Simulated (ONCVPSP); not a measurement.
# Building the ONCV potential for Np (PBEsol, fully relativistic).

Np (Z = 93), optimised norm-conserving Vanderbilt (ONCV), made with ONCVPSP 4.0.1 (PBEsol, fully relativistic). Core [Rn], reference 5f4 6d1 7s2. Waves: 7s: rc 3.55 bohr, ncon 3, nbas 7, qcut 2.3 1/bohr, 2 projectors, debl 3.6 Ha; p scattering state at 0.03 Ha: rc 3.60 bohr, ncon 3, nbas 8, qcut 2 1/bohr, 2 projectors, debl 3.6 Ha; 6d: rc 3.20 bohr, ncon 3, nbas 7, qcut 3.9 1/bohr, 2 projectors, debl 3 Ha; 5f: rc 1.30 bohr, ncon 4, nbas 9, qcut 8.8 1/bohr, local. Local part: the f channel. Core correction: Teter function, fcfact 2, rcfact 1.7.

Open shells are filled in proportion to 2j + 1.

(1) Is a potential produced?

Answers

(1) No. ONCVPSP 4.0.1 stopped with "ERROR pspot: first pseudo wave function has node, program will stop": the optimised pseudo-wave of the first projector has a node, so the radial equation cannot be inverted for a potential. It happened in the s channel.

Timing: the ONCVPSP run behind this lasted 1 s of wall time on one thread (processor not recorded). The command was `oncvpspr.x < Np.dat > Np.out`.
